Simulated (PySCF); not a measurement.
A mixed set of molecules.

All values: PBE0/def2-SVPD (PySCF) at GFN2-xTB geometries, gas phase, one conformer each. Core orbitals are frozen in the response; Δα² is half the sum of the squared differences of the principal polarisabilities.

**Question.** Rank by polarisability anisotropy Δα, lowest first.
A. `[CH2:1]=[CH:2][O:3][SiH2:4][S:5][CH:6]=[CH2:7]` with C1–C2–O3–Si4 -2°, C2–O3–Si4–S5 180°, O3–Si4–S5–C6 179°, Si4–S5–C6–C7 0°
B. `[F:1][CH2:2][C:3]([SiH3:4])=[C:5]=[S:6]` with F1–C2–C3–Si4 40°
C. `[H]/[N:4]=[C:3](/[C:2]#[N:1])[CH2:5][CH2:6][S:7][SiH3:8]` with C2–C3–C5–C6 -56°, C3–C5–C6–S7 -177°, C5–C6–S7–Si8 -178°
D. `[O:1]=[CH:2][C@@H:3]([CH2:4][F:5])[CH2:6][Cl:7]` with O1–C2–C3–C4 -130°, C2–C3–C4–F5 -62°, C2–C3–C6–Cl7 172°

**Answer.** D (2.95 Å³), C (6.20 Å³), A (7.33 Å³), B (9.09 Å³).

**Question.** Rank by HOMO energy, lowest first.
A. `C=CO[SiH2]SC=C`
B. `[H]/N=C(/C#N)CCS[SiH3]`
C. `O=C[C@@H](CF)CCl`

**Answer.** C (-7.93 eV), B (-7.22 eV), A (-6.65 eV).

**Question.** Rank by HOMO–LUMO gap, lowest first.
A. `O=C[C@@H](CF)CCl`
B. `[H]/N=C(/C#N)CCS[SiH3]`
C. `C=CO[SiH2]SC=C`
D. `FCC([SiH3])=C=S`

**Answer.** D (4.39 eV), B (5.08 eV), C (6.45 eV), A (6.59 eV).

All values together:

```tsv
SMILES	formula	μ (D)	HOMO (eV)	LUMO (eV)	α (Å³)	Δα (Å³)	electrons	α per electron (Å³)
C=CO[SiH2]SC=C	C4H8OSSi	1.36	-6.65	-0.20	14.65	7.33	70	0.209
O=C[C@@H](CF)CCl	C4H6ClFO	0.74	-7.93	-1.35	9.69	2.95	64	0.151
[H]/N=C(/C#N)CCS[SiH3]	C4H8N2SSi	3.49	-7.22	-2.14	15.98	6.20	76	0.210
FCC([SiH3])=C=S	C3H5FSSi	0.96	-6.74	-2.35	13.33	9.09	62	0.215
```

Conformers: `[CH2:1]=[CH:2][O:3][SiH2:4][S:5][CH:6]=[CH2:7]` with C1–C2–O3–Si4 -2°, C2–O3–Si4–S5 180°, O3–Si4–S5–C6 179°, Si4–S5–C6–C7 0°; `[O:1]=[CH:2][C@@H:3]([CH2:4][F:5])[CH2:6][Cl:7]` with O1–C2–C3–C4 -130°, C2–C3–C4–F5 -62°, C2–C3–C6–Cl7 172°; `[H]/[N:4]=[C:3](/[C:2]#[N:1])[CH2:5][CH2:6][S:7][SiH3:8]` with C2–C3–C5–C6 -56°, C3–C5–C6–S7 -177°, C5–C6–S7–Si8 -178°; `[F:1][CH2:2][C:3]([SiH3:4])=[C:5]=[S:6]` with F1–C2–C3–Si4 40°.

Cost: 4 timed runs behind this (TDDFT PBE0/def2-SVPD; inputs of 11 to 16 atoms) took 8.8 to 69 s of wall time each, on one thread of various AMD EPYC and Arm Neoverse processors (where recorded). Some hosts were shared with other jobs, which can slow a run.
